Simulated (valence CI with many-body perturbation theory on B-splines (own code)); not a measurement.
## Level structure of Ts³⁶⁺

Level of theory: configuration interaction combined with many-body perturbation theory (CI+MBPT): three valence electrons over a frozen Dirac-Fock core [Xe] 4f14 5d10, a basis of 8 s, 8 p, 9 d, 9 f, 6 g, 3 h, 2 i functions for each j, with the one-electron correlation potential Σ1 (screened to all orders), the two-electron term Σ2, the three-electron term Σ3, Breit, model QED; selected single and double excitations, second order for the rest (own B-spline code, finite nucleus).

No measured spectrum was set against this ion. As an estimate, large intervals hold to a few tenths of a per cent, small ones and those within an open d or f shell to about a per cent. The start configuration was taken from a lighter ion of the sequence.

Levels 46 to 63 of 63, with energies above the lowest level, (5f5/2^3) J=9/2. "Leading %" is the weight of the configuration and term that name the level; weights of strongly mixed levels are sums over their largest components and can fall short. In the jj column 3d3/2^4 stands for four electrons in 3d with j = 3/2. Lifetimes count E1, E2, E3, M1 and M2 decay at the calculated energies, and are blank where another channel may lead or the interval is too uncertain; long ones can be off by a factor of two.

| No. | Configuration | Term | J | E (cm⁻¹) | Leading % | Second component | Lifetime | Leading jj |
| --- | --- | --- | --- | --- | --- | --- | --- | --- |
| 46 | 5f2.6s | 4H | 9/2 | 332480 | 54 | 17 % 5f2.6s 2G | 1.99 μs | 5f5/2 5f7/2 6s (99 %) |
| 47 | 5f2.6s | 4F | 7/2 | 335910 | 82 | 13 % 5f2.6s 2G | 1.09 μs | 5f5/2 5f7/2 6s (100 %) |
| 48 | 5f2.6s | 2H | 9/2 | 344830 | 46 | 29 % 5f2.6s 4F | 576 ns | 5f5/2 5f7/2 6s (99 %) |
| 49 | 5f2.6s | 4F | 5/2 | 345320 | 57 | 31 % 5f2.6s 2F | 656 ns | 5f5/2 5f7/2 6s (98 %) |
| 50 | 5f2.6s | 2F | 7/2 | 350440 | 44 | 38 % 5f2.6s 2G | 372 ns | 5f5/2 5f7/2 6s (98 %) |
| 51 | 5f2.6s | 2I | 13/2 | 364890 | 62 | 38 % 5f2.6s 4H | 760 ns | 5f5/2 5f7/2 6s (92 %) |
| 52 | 5f3 | 2F° | 5/2 | 365440 | 58 | 30 % 5f3 2D° | 24.5 μs | 5f7/2^3 (78 %) |
| 53 | 5f2.6s | 4P | 3/2 | 367020 | 62 | 17 % 5f2.6s 2D | 541 ns | 5f5/2 5f7/2 6s (98 %) |
| 54 | 5f2.6s | 4P | 5/2 | 367120 | 49 | 36 % 5f2.6s 2F | 423 ns | 5f5/2 5f7/2 6s (100 %) |
| 55 | 5f2.6s | 2I | 11/2 | 372120 | 73 | 25 % 5f2.6s 2H | 551 ns | 5f5/2 5f7/2 6s (98 %) |
| 56 | 5f3 | 2F° | 7/2 | 380360 | 63 | 20 % 5f3 2G° | 15.3 μs | 5f7/2^3 (92 %) |
| 57 | 5f2.6s | 2P | 3/2 | 380850 | 44 | 32 % 5f2.6s 4P | 165 ns | 5f5/2 5f7/2 6s (96 %) |
| 58 | 5f2.6s | 2P | 1/2 | 390590 | 73 | 26 % 5f2.6s 4P | 158 ns | 5f5/2 5f7/2 6s (98 %) |
| 59 | 5f2.6s | 4H | 13/2 | 437150 | 62 | 38 % 5f2.6s 2I | 616 ns | 5f7/2^2 6s (92 %) |
| 60 | 5f2.6s | 4F | 9/2 | 439970 | 54 | 42 % 5f2.6s 2G | 676 ns | 5f7/2^2 6s (99 %) |
| 61 | 5f2.6s | 2H | 11/2 | 451230 | 60 | 26 % 5f2.6s 2I | 253 ns | 5f7/2^2 6s (97 %) |
| 62 | 5f2.6s | 2F | 7/2 | 452150 | 54 | 33 % 5f2.6s 2G | 293 ns | 5f7/2^2 6s (99 %) |
| 63 | 5f2.6s | 2D | 5/2 | 468430 | 51 | 39 % 5f2.6s 4P | 275 ns | 5f7/2^2 6s (100 %) |

Time and hardware: the calculation behind this took 2.7 min of wall time on one thread of Arm Neoverse V1. The host was shared with other jobs, which can slow a run.
